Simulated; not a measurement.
Compare A (`N#CC1CCCC1`) with its isomer B (`Cc1ccc(C)[nH]1`).

Program: an electronic-structure code. Geometries: PBE0-D4/def2-TZVP. ΔE: electronic, gas phase. CCSD(T)/CBS adds triple-zeta CCSD(T) − MP2 to the extrapolated MP2 energy (def2 sets, frozen cores). DFT in def2-TZVPP. B3LYP here is the variant with VWN-RPA as its local correlation; programs differ in this.

A:

```xyz
16

N     2.885   -0.436    0.723
C     1.759   -0.668    0.675
C     0.328   -0.935    0.601
C    -0.482    0.231    1.185
C    -0.486    1.286    0.073
C    -0.270    0.513   -1.248
C    -0.152   -0.965   -0.858
H     0.138   -1.878    1.121
H    -0.079    0.598    2.129
H    -1.495   -0.136    1.375
H    -1.416    1.857    0.073
H     0.325    1.999    0.229
H     0.648    0.847   -1.735
H    -1.082    0.670   -1.960
H     0.509   -1.534   -1.512
H    -1.132   -1.449   -0.871
```

B:

Z-matrix (Å, degrees):
```
C
C 1 1.484
H 1 1.095 2 112.1
H 1 1.095 2 112.1 3 121.1
H 1 1.090 2 109.7 3 -119.5
C 2 1.371 1 131.2 3 118.9
N 2 1.370 1 122.0 3 -61.0
C 6 1.420 2 107.8 1 -180.0
H 6 1.079 2 125.3 1 0.1
C 7 1.370 2 110.9 1 180.0
H 7 1.004 2 124.6 1 -0.1
H 8 1.079 6 127.0 2 180.0
C 10 1.484 7 122.0 2 -180.0
H 13 1.095 10 112.1 7 61.0
H 13 1.090 10 109.7 7 -179.5
H 13 1.095 10 112.1 7 -60.1
```

Question: Which is lower in electronic energy at CCSD(T)/CBS, and by how much? (Estimate.)

Answer: the program gave: B, by 3.1 kcal/mol.

Question: Give E(B) − E(A) in kcal/mol with CCSD/def2-TZVPP, MP2/def2-TZVPP, B3LYP, r2SCAN-D4, PBE0-D4, B3LYP-D4, BLYP-D4. (Best estimate.)

Answer: the program gave: CCSD/def2-TZVPP 1.0, MP2/def2-TZVPP -3.5, B3LYP -9.4, r2SCAN-D4 -10.7, PBE0-D4 -10.7, B3LYP-D4 -9.1, BLYP-D4 -9.5. The order is the other way round with CCSD/def2-TZVPP.

Question: Does the order hold for the free energy at 298.15 K (harmonic terms from PBE0-D4)? (An estimate is asked.)

Answer: Computed: Yes: G(B) − G(A) = -3.7 kcal/mol. Modes under 60 cm⁻¹, often nearly free rotors, make the harmonic entropy too high.

Largest T1 diagnostic: 0.011.

From PBE to PBE0 (25 % exact exchange), in def2-TZVPP and without D4, E(B) − E(A) moves by +1.5 kcal/mol. In def2-TZVPP, CCSD(T) changes the Hartree–Fock value by −1.9 kcal/mol (the triples alone add −1.5 kcal/mol) and MP2 changes it by −4.9 kcal/mol.

Wall-clock times of runs on species here (16 atoms): BLYP-D4/def2-TZVPP single point (2 runs), 2 to 13 s each; PBE0-D4/def2-TZVPP single point (2 runs), 2.6 to 15 s each; B3LYP-D4/def2-TZVPP single point (2 runs), 3 to 15 s each; CCSD(T)/def2-TZVPP single point (2 runs), 14 to 19 s each; PBE0-D4/def2-TZVP relaxation (2 runs), 13 to 23 s each; PBE0-D4/def2-TZVP vibrational analysis (2 runs), 2 to 4.1 min each. They ran on one NVIDIA H100 GPU, with 2 threads of AMD EPYC 7R13. The hosts and some GPUs were shared with other jobs. The program was a development build.
